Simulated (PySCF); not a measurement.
PySCF input for selenophene (C4H4Se), SMILES c1cc[se]c1, PBE/def2-TZVP. Coordinates come from a r2SCAN-D4/def2-SVP optimisation.

```python
import numpy as np
from pyscf import gto, scf, dft, lo
from pyscf.data import radii
from pyscf.prop.polarizability import rks as pol

mol = gto.M(
    atom='''
    C    -0.00000000   -0.71478988   -1.67891684
    C    -0.00000000    0.71478987   -1.67891684
    C    -0.00000000    1.28882874   -0.43328133
    Se    0.00000000   -0.00000000    0.90927390
    C    -0.00000000   -1.28882874   -0.43328134
    H     0.00000000   -1.30948482   -2.59640598
    H     0.00000000    1.30948484   -2.59640597
    H     0.00000000    2.35131642   -0.18806131
    H     0.00000000   -2.35131642   -0.18806131
    ''',
    basis='def2-TZVP',
    charge=0,
    spin=0,
    symmetry=True,
    max_memory=1600,
    verbose=4,
)
mf = dft.RKS(mol, xc='pbe').density_fit(auxbasis='def2-universal-jkfit')
mf.grids.level = 3
mf.conv_tol = 1e-10
mf.max_cycle = 100
mf.kernel()
mf.analyze()

# [left out here: the lines that compute and print the populations, bond orders and multipoles]
```

Program output:

```
PySCF version 2.14.0

[INPUT] verbose = 4
[INPUT] num. atoms = 9
[INPUT] num. electrons = 62
[INPUT] charge = 0
[INPUT] spin (= nelec alpha-beta = 2S) = 0
[INPUT] symmetry True subgroup None
[INPUT] Mole.unit = angstrom
[INPUT] Symbol           X                Y                Z      unit          X                Y                Z       unit  Magmom
[INPUT]  1 C      0.000000000000  -0.714789880000  -1.678916840000 AA    0.000000000000  -1.350757109811  -3.172693013520 Bohr   0.0
[INPUT]  2 C      0.000000000000   0.714789870000  -1.678916840000 AA    0.000000000000   1.350757090913  -3.172693013520 Bohr   0.0
[INPUT]  3 C      0.000000000000   1.288828740000  -0.433281330000 AA    0.000000000000   2.435533340068  -0.818783048587 Bohr   0.0
[INPUT]  4 Se     0.000000000000   0.000000000000   0.909273900000 AA    0.000000000000   0.000000000000   1.718278643215 Bohr   0.0
[INPUT]  5 C      0.000000000000  -1.288828740000  -0.433281340000 AA    0.000000000000  -2.435533340068  -0.818783067485 Bohr   0.0
[INPUT]  6 H      0.000000000000  -1.309484820000  -2.596405980000 AA    0.000000000000  -2.474567674075  -4.906496210383 Bohr   0.0
[INPUT]  7 H      0.000000000000   1.309484840000  -2.596405970000 AA    0.000000000000   2.474567711870  -4.906496191486 Bohr   0.0
[INPUT]  8 H      0.000000000000   2.351316420000  -0.188061310000 AA    0.000000000000   4.443344065993  -0.355384370527 Bohr   0.0
[INPUT]  9 H      0.000000000000  -2.351316420000  -0.188061310000 AA    0.000000000000  -4.443344065993  -0.355384370527 Bohr   0.0

nuclear repulsion = 311.282782525858
point group symmetry = C2v
symmetry origin: [ 0.00000000e+00 -1.21917813e-09 -2.13356175e-09]
symmetry axis x: [1. 0. 0.]
symmetry axis y: [ 0.00000000e+00  1.00000000e+00 -3.74369965e-09]
symmetry axis z: [0.00000000e+00 3.74369965e-09 1.00000000e+00]
num. orbitals of irrep A1 = 73
num. orbitals of irrep A2 = 27
num. orbitals of irrep B1 = 33
num. orbitals of irrep B2 = 63
number of shells = 76
[...]
MO #152 (A2 #20), energy= 3.08918305243664 occ= 0
MO #153 (A1 #58), energy= 3.09927915153954 occ= 0
MO #154 (A2 #21), energy= 3.13549625677696 occ= 0
MO #155 (A1 #59), energy= 3.15966927267267 occ= 0
MO #156 (B2 #48), energy= 3.17630174216765 occ= 0
MO #157 (B2 #49), energy= 3.19987613969421 occ= 0
MO #158 (A2 #22), energy= 3.22150447743209 occ= 0
MO #159 (A1 #60), energy= 3.22960459169746 occ= 0
MO #160 (B1 #29), energy= 3.24449126877997 occ= 0
MO #161 (B1 #30), energy= 3.2851097435193 occ= 0
MO #162 (B2 #50), energy= 3.33738040867994 occ= 0
MO #163 (B2 #51), energy= 3.37003947441259 occ= 0
MO #164 (A2 #23), energy= 3.38418686818818 occ= 0
MO #165 (A1 #61), energy= 3.39286051909055 occ= 0
MO #166 (A1 #62), energy= 3.47895069109875 occ= 0
MO #167 (B1 #31), energy= 3.5028313389384 occ= 0
MO #168 (A2 #24), energy= 3.52335744312242 occ= 0
MO #169 (B1 #32), energy= 3.60883547218349 occ= 0
MO #170 (B2 #52), energy= 3.61582645152198 occ= 0
MO #171 (A1 #63), energy= 3.61905775112333 occ= 0
MO #172 (B2 #53), energy= 3.64857515763196 occ= 0
MO #173 (A1 #64), energy= 3.82715631709633 occ= 0
MO #174 (A1 #65), energy= 3.85003377344783 occ= 0
MO #175 (A2 #25), energy= 3.87387370415215 occ= 0
MO #176 (B2 #54), energy= 3.93494359655554 occ= 0
MO #177 (A1 #66), energy= 4.0046360615436 occ= 0
MO #178 (B1 #33), energy= 4.09683699104757 occ= 0
MO #179 (B2 #55), energy= 4.12138830365908 occ= 0
MO #180 (A1 #67), energy= 4.14536637679995 occ= 0
MO #181 (A2 #26), energy= 4.16932293158018 occ= 0
MO #182 (B2 #56), energy= 4.21618993424529 occ= 0
MO #183 (A2 #27), energy= 4.33260584215466 occ= 0
MO #184 (B2 #57), energy= 4.3514109198717 occ= 0
MO #185 (A1 #68), energy= 4.38412306565307 occ= 0
MO #186 (A1 #69), energy= 4.55969861403809 occ= 0
MO #187 (A1 #70), energy= 4.71570608829503 occ= 0
MO #188 (B2 #58), energy= 4.72809447438004 occ= 0
MO #189 (B2 #59), energy= 4.77319011561967 occ= 0
MO #190 (B2 #60), energy= 4.95795310571052 occ= 0
MO #191 (B2 #61), energy= 5.04303397166141 occ= 0
MO #192 (A1 #71), energy= 7.00578486360778 occ= 0
MO #193 (A1 #72), energy= 21.6150107301963 occ= 0
MO #194 (B2 #62), energy= 22.0000841522489 occ= 0
MO #195 (A1 #73), energy= 22.2519900040828 occ= 0
MO #196 (B2 #63), energy= 22.438782810875 occ= 0
 ** Mulliken pop on meta-lowdin orthogonal AOs  **
 ** Mulliken pop  **
pop of  0 C 1s            1.99985
pop of  0 C 2s            0.98808
pop of  0 C 3s            0.00380
pop of  0 C 4s            0.00036
pop of  0 C 5s            0.00006
pop of  0 C 2px           1.03946
pop of  0 C 2py           1.02944
pop of  0 C 2pz           1.06711
pop of  0 C 3px           0.00268
pop of  0 C 3py           0.00455
pop of  0 C 3pz           0.00410
pop of  0 C 4px           0.00030
pop of  0 C 4py           0.00066
pop of  0 C 4pz           0.00094
pop of  0 C 3dxy          0.00075
pop of  0 C 3dyz          0.00071
pop of  0 C 3dz^2         0.00176
pop of  0 C 3dxz          0.00054
pop of  0 C 3dx2-y2       0.00177
pop of  0 C 4dxy          0.00003
pop of  0 C 4dyz          0.00060
pop of  0 C 4dz^2         0.00017
pop of  0 C 4dxz          0.00010
pop of  0 C 4dx2-y2       0.00022
pop of  0 C 4f-3          0.00045
pop of  0 C 4f-2          0.00004
pop of  0 C 4f-1          0.00088
pop of  0 C 4f+0          0.00024
pop of  0 C 4f+1          0.00013
pop of  0 C 4f+2          0.00042
pop of  0 C 4f+3          0.00022
pop of  1 C 1s            1.99985
pop of  1 C 2s            0.98808
pop of  1 C 3s            0.00380
pop of  1 C 4s            0.00036
pop of  1 C 5s            0.00006
pop of  1 C 2px           1.03946
pop of  1 C 2py           1.02944
pop of  1 C 2pz           1.06711
pop of  1 C 3px           0.00268
pop of  1 C 3py           0.00455
pop of  1 C 3pz           0.00410
pop of  1 C 4px           0.00030
pop of  1 C 4py           0.00066
pop of  1 C 4pz           0.00094
pop of  1 C 3dxy          0.00075
pop of  1 C 3dyz          0.00071
pop of  1 C 3dz^2         0.00176
pop of  1 C 3dxz          0.00054
pop of  1 C 3dx2-y2       0.00177
pop of  1 C 4dxy          0.00003
pop of  1 C 4dyz          0.00060
pop of  1 C 4dz^2         0.00017
pop of  1 C 4dxz          0.00010
pop of  1 C 4dx2-y2       0.00022
pop of  1 C 4f-3          0.00045
pop of  1 C 4f-2          0.00004
pop of  1 C 4f-1          0.00088
pop of  1 C 4f+0          0.00024
pop of  1 C 4f+1          0.00013
pop of  1 C 4f+2          0.00042
pop of  1 C 4f+3          0.00022
pop of  2 C 1s            1.99986
pop of  2 C 2s            1.05685
pop of  2 C 3s            0.00368
pop of  2 C 4s            0.00111
pop of  2 C 5s            0.00007
pop of  2 C 2px           1.11230
pop of  2 C 2py           1.07944
pop of  2 C 2pz           1.00967
pop of  2 C 3px           0.00469
pop of  2 C 3py           0.00319
pop of  2 C 3pz           0.00392
pop of  2 C 4px           0.00043
pop of  2 C 4py           0.00060
pop of  2 C 4pz           0.00104
pop of  2 C 3dxy          0.00101
pop of  2 C 3dyz          0.00219
pop of  2 C 3dz^2         0.00101
pop of  2 C 3dxz          0.00104
pop of  2 C 3dx2-y2       0.00259
pop of  2 C 4dxy          0.00011
pop of  2 C 4dyz          0.00025
pop of  2 C 4dz^2         0.00037
pop of  2 C 4dxz          0.00022
pop of  2 C 4dx2-y2       0.00035
pop of  2 C 4f-3          0.00070
pop of  2 C 4f-2          0.00002
pop of  2 C 4f-1          0.00077
pop of  2 C 4f+0          0.00035
pop of  2 C 4f+1          0.00026
pop of  2 C 4f+2          0.00045
pop of  2 C 4f+3          0.00031
pop of  3 Se 1s           1.99997
pop of  3 Se 2s           1.99959
pop of  3 Se 3s           1.99860
pop of  3 Se 4s           1.73540
pop of  3 Se 5s           0.00394
pop of  3 Se 6s           0.00157
pop of  3 Se 2px          1.99998
pop of  3 Se 2py          1.99998
pop of  3 Se 2pz          1.99998
pop of  3 Se 3px          1.99978
pop of  3 Se 3py          1.99973
pop of  3 Se 3pz          1.99975
pop of  3 Se 4px          1.65513
pop of  3 Se 4py          0.94340
pop of  3 Se 4pz          1.28425
pop of  3 Se 5px          0.00209
pop of  3 Se 5py          0.00963
pop of  3 Se 5pz          0.00382
pop of  3 Se 6px          0.00020
pop of  3 Se 6py          0.00172
pop of  3 Se 6pz          0.00066
pop of  3 Se 3dxy         1.99979
pop of  3 Se 3dyz         1.99967
pop of  3 Se 3dz^2        1.99975
pop of  3 Se 3dxz         1.99979
pop of  3 Se 3dx2-y2      1.99976
pop of  3 Se 4dxy         0.00817
pop of  3 Se 4dyz         0.00482
pop of  3 Se 4dz^2        0.00298
pop of  3 Se 4dxz         0.00375
pop of  3 Se 4dx2-y2      0.00228
pop of  3 Se 5dxy         0.00007
pop of  3 Se 5dyz         0.00039
pop of  3 Se 5dz^2        0.00067
pop of  3 Se 5dxz         0.00005
pop of  3 Se 5dx2-y2      0.00042
pop of  3 Se 6dxy         0.00002
pop of  3 Se 6dyz         0.00013
pop of  3 Se 6dz^2        0.00002
pop of  3 Se 6dxz         0.00002
pop of  3 Se 6dx2-y2      0.00004
pop of  3 Se 4f-3         0.00017
pop of  3 Se 4f-2         0.00027
pop of  3 Se 4f-1         0.00007
pop of  3 Se 4f+0         0.00005
pop of  3 Se 4f+1         0.00022
pop of  3 Se 4f+2         0.00079
pop of  3 Se 4f+3         0.00036
pop of  4 C 1s            1.99986
pop of  4 C 2s            1.05685
pop of  4 C 3s            0.00368
pop of  4 C 4s            0.00111
pop of  4 C 5s            0.00007
pop of  4 C 2px           1.11230
pop of  4 C 2py           1.07944
pop of  4 C 2pz           1.00967
pop of  4 C 3px           0.00469
pop of  4 C 3py           0.00319
pop of  4 C 3pz           0.00392
pop of  4 C 4px           0.00043
pop of  4 C 4py           0.00060
pop of  4 C 4pz           0.00104
pop of  4 C 3dxy          0.00101
pop of  4 C 3dyz          0.00219
pop of  4 C 3dz^2         0.00101
pop of  4 C 3dxz          0.00104
pop of  4 C 3dx2-y2       0.00259
pop of  4 C 4dxy          0.00011
pop of  4 C 4dyz          0.00025
pop of  4 C 4dz^2         0.00037
pop of  4 C 4dxz          0.00022
pop of  4 C 4dx2-y2       0.00035
pop of  4 C 4f-3          0.00070
pop of  4 C 4f-2          0.00002
pop of  4 C 4f-1          0.00077
pop of  4 C 4f+0          0.00035
pop of  4 C 4f+1          0.00026
pop of  4 C 4f+2          0.00045
pop of  4 C 4f+3          0.00031
pop of  5 H 1s            0.86094
pop of  5 H 2s            0.00482
pop of  5 H 3s            0.00272
pop of  5 H 2px           0.00025
pop of  5 H 2py           0.00027
pop of  5 H 2pz           0.00048
pop of  6 H 1s            0.86094
pop of  6 H 2s            0.00482
pop of  6 H 3s            0.00272
pop of  6 H 2px           0.00025
pop of  6 H 2py           0.00027
pop of  6 H 2pz           0.00048
pop of  7 H 1s            0.85034
pop of  7 H 2s            0.00512
pop of  7 H 3s            0.00295
pop of  7 H 2px           0.00029
pop of  7 H 2py           0.00067
pop of  7 H 2pz           0.00008
pop of  8 H 1s            0.85034
pop of  8 H 2s            0.00512
pop of  8 H 3s            0.00295
pop of  8 H 2px           0.00029
pop of  8 H 2py           0.00067
pop of  8 H 2pz           0.00008
 [note: PySCF takes these on meta-Lowdin orbitals]
 ** Mulliken atomic charges  **
charge of    0C =     -0.15042
charge of    1C =     -0.15042
charge of    2C =     -0.28883
charge of    3Se =      0.33634
charge of    4C =     -0.28883
charge of    5H =      0.13053
charge of    6H =      0.13053
charge of    7H =      0.14055
charge of    8H =      0.14055
Dipole moment(X, Y, Z, Debye):  0.00000,  0.00000, -0.29025
Mulliken charges [-0.1356 -0.1356 -0.2106  0.2016 -0.2106  0.1124  0.1124  0.1331  0.1331] spin [0. 0. 0. 0. 0. 0. 0. 0. 0.]
lowdin charges [-0.2135 -0.2135 -0.3767  0.6296 -0.3767  0.1447  0.1447  0.1307  0.1307] spin [0. 0. 0. 0. 0. 0. 0. 0. 0.]
meta_lowdin charges [-0.1504 -0.1504 -0.2888  0.3363 -0.2888  0.1305  0.1305  0.1406  0.1406] spin [0. 0. 0. 0. 0. 0. 0. 0. 0.]
IAO charges [-0.181  -0.181  -0.3453  0.3908 -0.3453  0.1605  0.1605  0.1704  0.1704] spin [0. 0. 0. 0. 0. 0. 0. 0. 0.]
bond order C1-C2: Mayer 1.278, Wiberg (Lowdin) 1.441
bond order C1-C3: Mayer 0.017, Wiberg (Lowdin) 0.275
bond order C2-C3: Mayer 1.663, Wiberg (Lowdin) 1.821
bond order C1-Se4: Mayer 0.110, Wiberg (Lowdin) 0.308
bond order C2-Se4: Mayer 0.110, Wiberg (Lowdin) 0.308
bond order C3-Se4: Mayer 1.233, Wiberg (Lowdin) 1.539
bond order C1-C5: Mayer 1.663, Wiberg (Lowdin) 1.821
bond order C2-C5: Mayer 0.017, Wiberg (Lowdin) 0.275
bond order C3-C5: Mayer 0.093, Wiberg (Lowdin) 0.249
bond order Se4-C5: Mayer 1.233, Wiberg (Lowdin) 1.539
bond order C1-H6: Mayer 0.940, Wiberg (Lowdin) 0.830
bond order C2-H7: Mayer 0.940, Wiberg (Lowdin) 0.830
bond order C3-H8: Mayer 0.934, Wiberg (Lowdin) 0.875
bond order C5-H9: Mayer 0.934, Wiberg (Lowdin) 0.875
dipole / D [ 0.      0.     -0.2902] traceless quadrupole (Buckingham) / D A [[-7.7075  0.      0.    ]
 [ 0.      5.6598 -0.    ]
 [ 0.     -0.      2.0477]]
ESP charges [-0.1663 -0.1663 -0.2463  0.0955 -0.2463  0.1623  0.1623  0.2025  0.2025]
Isotropic polarizability 67.5262684943
Polarizability anisotropy 38.9173441132
```

The run converged.

Cost: around 2.1 core-minutes (rough).
